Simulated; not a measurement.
`B[SiH2]CCl` + HBr → `B[SiH2]Br` + `CCl` at 298.15 K and 1 bar (ligand exchange at the Si–C bond).

Computed with an electronic-structure code on PBE0-D4/def2-TZVP structures; ΔE is electronic, products minus reactants. CBS: MP2 limit from def2 TZ/QZ plus the TZ coupled-cluster correction, frozen cores. This one scheme is used for every species. For Br outer-core shells are correlated without core-valence functions, which leaves a few kJ/mol of doubt a bond. Scalar relativity is left out up to krypton. Each species was taken in one conformer, which may not be the lowest. Close contacts that the SMILES don't draw, and that count in the energies: Cl···B 2.22 Å in `B[SiH2]CCl`.

| species | CCSD(T)/CBS energy (Eh) | H − E (kJ/mol) | S (J/(mol·K)) |
| --- | --- | --- | --- |
| `B[SiH2]CCl` | -815.27148 | 192.7 | 324.0 |
| HBr | -2573.91920 | 24.6 | 198.6 |
| `B[SiH2]Br` | -2889.59767 | 115.3 | 318.5 |
| `CCl` | -499.63220 | 109.7 | 234.1 |

H − E and S are ideal-gas, rigid-rotor, harmonic terms from PBE0-D4/def2-TZVP, for one conformer and one mirror image of each species. 1 Eh = 2625.50 kJ/mol, R = 8.31446 J/(mol·K).

By hand: ΔE, ΔH, ΔS and ΔG.

ΔE = (-2889.59767) + (-499.63220) − (-815.27148) − (-2573.91920) = -0.03919 Eh = -102.9 kJ/mol. Δ(H − E) = 115.3 + 109.7 − 192.7 − 24.6 = 7.7, so ΔH = -95.2 kJ/mol. ΔS = 318.5 + 234.1 − 324.0 − 198.6 = 30.0 J/(mol·K). ΔG = -95.2 − 298.15 × (30.0)/1000 = -104.1 kJ/mol.

By hand: the equilibrium constant, and the temperature at which ΔG would vanish if ΔH and ΔS stayed fixed.

log₁₀ K = −ΔG/(RT ln 10) = 18.2. ΔH and −TΔS have one sign here, so there is no such temperature.

ΔH outweighs TΔS. A doubt of 5 kJ/mol in ΔE shifts log₁₀ K by 0.9 here. Other conformers and mirror images would add mixing entropy, several J/(mol·K) or more a flexible species. Modes under 60 cm⁻¹, often nearly free rotors, make the harmonic entropy too high. These are equilibria of isolated gas molecules and say nothing of rates. Largest T1 diagnostic: 0.011 (customary marks: 0.02 for closed shells, 0.045 for open ones).

Wall times of runs on species here (2 to 10 atoms): PBE0-D4/def2-TZVP relaxation (4 runs), 2.5 to 49 s each; PBE0-D4/def2-TZVP vibrational analysis (4 runs), 3.5 s to 2.9 min each. They ran on 2 threads of AMD EPYC 7R13 or Arm Neoverse V2 (where recorded). Some hosts were shared with other jobs. The program was a development build.
